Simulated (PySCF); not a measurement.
# Computed structure and properties of [RaH3(NH3)]−

System: [RaH3(NH3)]− (singlet); start: template (C3v). Method: PySCF 2.14.0, RKS PBE0, Ra CRENBL with ECP78, H def2-SVP, N def2-SVP; non-relativistic Hamiltonian with scalar-relativistic core potentials where named; density fitting; no spin-orbit coupling.

Input of the relaxation:

```python
mol = gto.M(atom='''
Ra     0.11219    -0.11219     0.11219
H      1.59599     1.37161     1.59599
H     -1.37161    -1.59599     1.59599
H      1.59599    -1.59599    -1.37161
N     -1.55631     1.55631    -1.55631
H     -2.16951     2.16951    -1.01931
H     -1.01931     2.16951    -2.16951
H     -2.16951     1.01931    -2.16951''',
    basis={'Ra': 'CRENBL', 'H': 'def2-SVP', 'N': 'def2-SVP'},
    ecp={'Ra': 'CRENBL'},
    charge=-1, spin=0)
mf = dft.RKS(mol, xc='PBE0')
mf.grids.atom_grid = (50, 194)
mf = mf.density_fit()  # fitting sets: Ra AutoAux, H def2-universal-JKFIT, N def2-universal-JKFIT
mf.conv_tol = 1e-08; mf.max_cycle = 55
mf.kernel(dm0)  # dm0: converged density of the start geometry
# quasi-Newton relaxation in Cartesian coordinates to a largest gradient under 0.00045 Eh/bohr, steps kept in the point group
```

Run from Python with OMP_NUM_THREADS=2; the lines above give its settings. Where DIIS fails, smearing, a level shift and second-order steps follow.
It took 23 s on 2 threads of Intel(R) Xeon(R) 6975P-C (Granite Rapids) (shared host), from the converged density of the start.

Course of the relaxation:

| step | energy above end (eV) | largest force component within the symmetry (eV/Å) |
| --- | --- | --- |
| 0 | 0.2272 | 0.548 |
| 1 | 0.1722 | 0.437 |
| 2 | 0.0668 | 0.182 |
| 3 | 0.0373 | 0.093 |
| 4 | 0.0310 | 0.086 |
| 5 | 0.0239 | 0.056 |
| 6 | 0.0149 | 0.065 |
| 7 | 0.0094 | 0.067 |
| 8 | 0.0058 | 0.064 |
| 9 | 0.0026 | 0.053 |
| 10 | 0.0011 | 0.034 |
| 11 | 0.0004 | 0.042 |
| 12 | 0.0001 | 0.032 |
| 13 | 0.0000 | 0.015 |

Relaxed geometry (C3v):

```xyz
8

Ra    0.3273   -0.3273    0.3273
H     1.3345    1.8456    1.3345
H    -1.8456   -1.3345    1.3345
H     1.3345   -1.3345   -1.8456
N    -1.3714    1.3714   -1.3714
H    -1.9742    1.9742   -0.8130
H    -0.8130    1.9742   -1.9742
H    -1.9742    0.8130   -1.9742
```

```json
{"contact": "Ra1–H2 (H)", "Å": "2.598"}
{"contact": "Ra1–H3 (H)", "Å": "2.598"}
{"contact": "Ra1–H4 (H)", "Å": "2.598"}
{"contact": "Ra1–N5 (NH3)", "Å": "2.942"}
```

On the finer grid (75, 302):

```
HOMO                                                          : -0.98 eV
LUMO                                                          : 2.40 eV
Dipole about the centre of mass                               : 2.79 D
Set of Mulliken populations of Ra1 outside the core potential : s 2.59, p 6.59, d 0.68
D3(BJ) dispersion energy (not in the energies)                : -0.091 eV
```

```csv
atom,Mulliken (e),Löwdin (e),spin (e)
Ra1,0.14,-0.12,0.00
H2,-0.42,-0.35,0.00
H3,-0.42,-0.35,0.00
H4,-0.42,-0.35,0.00
N5,-0.31,-0.09,0.00
H6,0.14,0.08,0.00
H7,0.14,0.08,0.00
H8,0.14,0.08,0.00
```

On the grid (50, 194), as all that follows. Harmonic modes: 2 unstable but soft, so probably a saddle point, though modes this soft are near the noise (counted below −25 cm⁻¹); lowest -28 cm⁻¹ (negative: unstable), highest 3649 cm⁻¹, zero-point energy 1.212 eV.

Taking off one H (charge -1, singlet; the rest: singlet) in vacuum, both parts rigid, costs 3.41 eV; the small basis without counterpoise inflates it.

Rigid scan of H along the line from its metal:

| distance to H2 (Å) | energy (eV) |
| --- | --- |
| 2.30 | 0.156 |
| 2.40 | 0.063 |
| 2.50 | 0.014 |
| 2.60 | 0.000 |
| 2.70 | 0.012 |
| 2.80 | 0.043 |
| 3.00 | 0.146 |
| 3.30 | 0.349 |
| 3.70 | 0.642 |
| 4.20 | 0.986 |

Taking off one NH3 (charge 0, singlet; the rest: singlet) in vacuum, both parts rigid, costs 0.57 eV; the small basis without counterpoise inflates it.

Rigid scan of NH3 along the line from its metal:

```csv
distance to N5 (Å),energy (eV)
2.64,0.159
2.74,0.060
2.84,0.013
2.94,0.000
3.04,0.010
3.14,0.035
3.34,0.107
3.64,0.224
4.04,0.353
4.54,0.460
```

One start shape was tried, so this needn't be the lowest isomer.
